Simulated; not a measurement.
All-electron atom: neutral samarium in [Xe] 4f6 6s1 5d1 (not the ground configuration).

All-electron calculation, scalar-relativistic Kohn-Sham, BP86, spin-polarised, spherical densities, point nucleus; open shells are filled with parallel spins first (spin-orbit coupling, left out, can overturn this in heavy ions). Program: a radial shooting solver on a logarithmic mesh with Libxc functionals.

Energy parts (hartree):
| part | energy |
|---|---|
| total | -10428.9155 |
| kinetic | 11148.6515 |
| electron-nucleus | -25391.7329 |
| Hartree | 4051.3020 |
| exchange-correlation | -237.1361 |

Orbitals (lengths in bohr, moments of r in powers of bohr; <r^-3> diverges for s and p1/2; r(90%) holds 90 % of the orbital's charge):
1s up: occ. 1; eigenvalue (hartree) -1715.649; <r^2> 0.0007046; <r> 0.02274; r(90%) 0.0411
1s down: occ. 1; eigenvalue (hartree) -1715.649; <r^2> 0.0007046; <r> 0.02274; r(90%) 0.0411
2s up: occ. 1; eigenvalue (hartree) -280.2785; <r^2> 0.01111; <r> 0.09699; r(90%) 0.150
2s down: occ. 1; eigenvalue (hartree) -280.2768; <r^2> 0.01111; <r> 0.09699; r(90%) 0.150
2p up: occ. 3; eigenvalue (hartree) -250.0016; <r^2> 0.008916; <r^-3> 10170; <r> 0.08546; r(90%) 0.139
2p down: occ. 3; eigenvalue (hartree) -250.0004; <r^2> 0.008915; <r^-3> 10170; <r> 0.08546; r(90%) 0.139
3s up: occ. 1; eigenvalue (hartree) -61.37721; <r^2> 0.07429; <r> 0.2550; r(90%) 0.374
3s down: occ. 1; eigenvalue (hartree) -61.31094; <r^2> 0.07418; <r> 0.2548; r(90%) 0.374
3p up: occ. 3; eigenvalue (hartree) -51.91313; <r^2> 0.07440; <r^-3> 2101; <r> 0.2534; r(90%) 0.379
3p down: occ. 3; eigenvalue (hartree) -51.84723; <r^2> 0.07428; <r^-3> 2105; <r> 0.2532; r(90%) 0.379
3d up: occ. 5; eigenvalue (hartree) -39.09509; <r^2> 0.06281; <r^-3> 285.2; <r> 0.2311; r(90%) 0.360
3d down: occ. 5; eigenvalue (hartree) -39.04404; <r^2> 0.06266; <r^-3> 285.7; <r> 0.2308; r(90%) 0.360
4s up: occ. 1; eigenvalue (hartree) -12.20568; <r^2> 0.3786; <r> 0.5792; r(90%) 0.832
4s down: occ. 1; eigenvalue (hartree) -12.03860; <r^2> 0.3784; <r> 0.5791; r(90%) 0.832
4p up: occ. 3; eigenvalue (hartree) -9.09657; <r^2> 0.4279; <r^-3> 462.8; <r> 0.6134; r(90%) 0.892
4p down: occ. 3; eigenvalue (hartree) -8.92952; <r^2> 0.4277; <r^-3> 462.6; <r> 0.6132; r(90%) 0.892
4d up: occ. 5; eigenvalue (hartree) -4.73591; <r^2> 0.5221; <r^-3> 52.08; <r> 0.6707; r(90%) 1.01
4d down: occ. 5; eigenvalue (hartree) -4.56925; <r^2> 0.5231; <r^-3> 52.01; <r> 0.6712; r(90%) 1.01
5s up: occ. 1; eigenvalue (hartree) -1.57606; <r^2> 2.229; <r> 1.407; r(90%) 2.03
5s down: occ. 1; eigenvalue (hartree) -1.47234; <r^2> 2.286; <r> 1.424; r(90%) 2.06
5p up: occ. 3; eigenvalue (hartree) -0.83597; <r^2> 3.158; <r^-3> 60.97; <r> 1.664; r(90%) 2.45
5p down: occ. 3; eigenvalue (hartree) -0.75218; <r^2> 3.261; <r^-3> 57.68; <r> 1.691; r(90%) 2.50
6s up: occ. 1; eigenvalue (hartree) -0.13450; <r^2> 21.30; <r> 4.331; r(90%) 6.40
4f up: occ. 6; eigenvalue (hartree) -0.09087; <r^2> 1.452; <r^-3> 6.181; <r> 1.011; r(90%) 1.78
5d up: occ. 1; eigenvalue (hartree) -0.05641; <r^2> 15.74; <r^-3> 1.752; <r> 3.525; r(90%) 5.96
6p up: occ. 0; eigenvalue (hartree) -0.04718; <r^2> 41.63; <r^-3> 3.269; <r> 6.017; r(90%) 9.03

The highest occupied level is 5d up at -1.535 eV. Summed over all electrons, <r^2> = 79.38 bohr^2, which gives a Langevin (diamagnetic) susceptibility term of -62.9 x 10^-6 cm^3/mol.

Run time: the run behind this took 0.32 s of wall time on one thread (processor not recorded).
